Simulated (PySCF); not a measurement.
Isomers of C5H13P3, mass 166.023 u with the commonest isotopes. Method: PBE0/pcSseg-1 in PySCF (dipole) on a GFN2-xTB geometry, gas phase. One conformer each, none proved a minimum here; rigid rotors.

**Question.** Order these by out-of-plane moment Σ m c² = (Ia + Ib − Ic)/2, smallest first.
A. `[CH2:1]=[C:2]([CH3:3])[P:4]([CH2:5][PH2:6])[CH2:7][PH2:8]` with C1–C2–P4–C5 134°, C2–P4–C5–P6 -179°, P4–C5–P6–H 156° and -111°, C2–P4–C7–P8 148°, P4–C7–P8–H 173° and 80°
B. `[PH2:1][CH2:2][P:3]1[CH2:4][CH2:5][PH:6][CH2:7][CH2:8]1` with H–P1–C2–P3 -162° and -69°, P1–C2–P3–C4 -171°, C2–P3–C4–C5 164°, P3–C4–C5–P6 -74°, C4–C5–P6–C7 65°, C5–P6–C7–C8 -65°
C. `[CH3:1][P:2]1[CH2:3][CH2:4][P:5]([PH2:6])[CH2:7][CH2:8]1` with C4–P5–P6–H 174° and 82°, C1–P2–C3–C4 -167°, P2–C3–C4–P5 67°, C3–C4–P5–P6 52°, C4–P5–C7–C8 49°

**Answer.** A (31.84 u·Å²), B (37.11 u·Å²), C (128.14 u·Å²).

**Question.** Order these by radius of gyration √(Σ m r²/M), smallest first.
A. `[CH3:1][P:2]1[CH2:3][CH2:4][P:5]([PH2:6])[CH2:7][CH2:8]1` with C4–P5–P6–H 174° and 82°, C1–P2–C3–C4 -167°, P2–C3–C4–P5 67°, C3–C4–P5–P6 52°, C4–P5–C7–C8 49°
B. `[CH2:1]=[C:2]([CH3:3])[P:4]([CH2:5][PH2:6])[CH2:7][PH2:8]` with C1–C2–P4–C5 134°, C2–P4–C5–P6 -179°, P4–C5–P6–H 156° and -111°, C2–P4–C7–P8 148°, P4–C7–P8–H 173° and 80°
C. `[PH2:1][CH2:2][P:3]1[CH2:4][CH2:5][PH:6][CH2:7][CH2:8]1` with H–P1–C2–P3 -162° and -69°, P1–C2–P3–C4 -171°, C2–P3–C4–C5 164°, P3–C4–C5–P6 -74°, C4–C5–P6–C7 65°, C5–P6–C7–C8 -65°

**Answer.** A (2.143 Å), B (2.276 Å), C (2.405 Å).

**Question.** Order these by rotational constant C, largest first.
A. `[PH2:1][CH2:2][P:3]1[CH2:4][CH2:5][PH:6][CH2:7][CH2:8]1` with H–P1–C2–P3 -162° and -69°, P1–C2–P3–C4 -171°, C2–P3–C4–C5 164°, P3–C4–C5–P6 -74°, C4–C5–P6–C7 65°, C5–P6–C7–C8 -65°
B. `[CH2:1]=[C:2]([CH3:3])[P:4]([CH2:5][PH2:6])[CH2:7][PH2:8]` with C1–C2–P4–C5 134°, C2–P4–C5–P6 -179°, P4–C5–P6–H 156° and -111°, C2–P4–C7–P8 148°, P4–C7–P8–H 173° and 80°
C. `[CH3:1][P:2]1[CH2:3][CH2:4][P:5]([PH2:6])[CH2:7][CH2:8]1` with C4–P5–P6–H 174° and 82°, C1–P2–C3–C4 -167°, P2–C3–C4–P5 67°, C3–C4–P5–P6 52°, C4–P5–C7–C8 49°

**Answer.** C (796.9 MHz), B (610.3 MHz), A (547.7 MHz).

| SMILES | point group | Ia (u·Å²) | Ib (u·Å²) | Ic (u·Å²) | κ | μa (D) | μb (D) | μc (D) |
| --- | --- | --- | --- | --- | --- | --- | --- | --- |
| CP1CCP(P)CC1 | Cs | 263.45 | 627.03 | 634.20 | -0.98 | 0.30 | 0.85 | 0.02 |
| PCP1CCPCC1 | C1 | 182.97 | 814.02 | 922.77 | -0.93 | 0.02 | 1.20 | 0.01 |
| C=C(C)P(CP)CP | C1 | 266.50 | 625.33 | 828.15 | -0.69 | 1.16 | 0.04 | 1.22 |

Cost: 3 timed runs behind this (PBE0/pcSseg-1 NMR shielding; inputs of 21 atoms) took 37 s to 2.7 min of wall time each, on one thread of Arm Neoverse V2 (where recorded). Some hosts were shared, so the times are rough.
